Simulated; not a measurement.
## Redistribution: C2H3BrF2 + C2HBrF2 → C2H3F3 + C2HBr2F

Species: C2H3BrF2 (2-bromo-1,1-difluoroethane) `FC(F)CBr`, singlet; C2HBrF2 `F/C=C(\F)Br`, singlet; C2H3F3 (1,1,2-trifluoroethane) `FCC(F)F`, singlet; C2HBr2F `F/C(Br)=C/Br`, singlet. The partners trade Br for F; both sit on C, so the bond types are kept.

Shapes, held fixed at every level: PBE0-D4/def2-TZVP. Flexible molecules stand in one conformer, not always the lowest. Programs: an electronic-structure code. Electronic energies: no zero-point or thermal term.

```
             level                    kind  ΔE (kJ/mol)  less CCSD(T)/def2-TZVPP core time (sum over the molecules)
     HF/def2-TZVPP            Hartree–Fock         -5.1                     +3.1                                  –
 PBE-D4/def2-TZVPP                     GGA         -5.3                     +2.9                               33 s
PBE0-D4/def2-TZVPP           global hybrid         -5.6                     +2.6                               43 s
wB97X-V/def2-TZVPP  range-separated hybrid         -6.1                     +2.1                            1.7 min
 B2PLYP/def2-TZVPP           double hybrid         -8.5                     -0.3                               85 s
   CCSD/def2-TZVPP   coupled cluster or CI         -7.5                     +0.7                                  –
CCSD(T)/def2-TZVPP   coupled cluster or CI         -8.2                      0.0                             29 min
```

The highest level, CCSD(T)/def2-TZVPP, gives ΔE = -8.2 kJ/mol; the levels span -8.5 to -5.1. The column of differences is taken from that level and isn't an error. No measured value is set beside it here. Relativity is left out for Br. Outer-core shells of Br are correlated in most correlated rows, in sets that cover them unevenly. Core time is wall time times threads, on shared x86 and Arm servers, and rough.

Time and hardware: 21 timed runs behind this (inputs of 6 to 8 atoms) needed 1.4 s to 4.1 min of wall time each (median 5.5 s), on 2 to 4 threads of Arm Neoverse V2 (where recorded). Among them: PBE-D4/def2-TZVPP single point (4 runs), 1.4 to 4.7 s each; CCSD(T)/def2-TZVPP single point (4 runs), 28 s to 4.1 min each. The times give a sense of scale, and aren't a controlled comparison. Some hosts were shared, so the times are rough. The program was a development build.
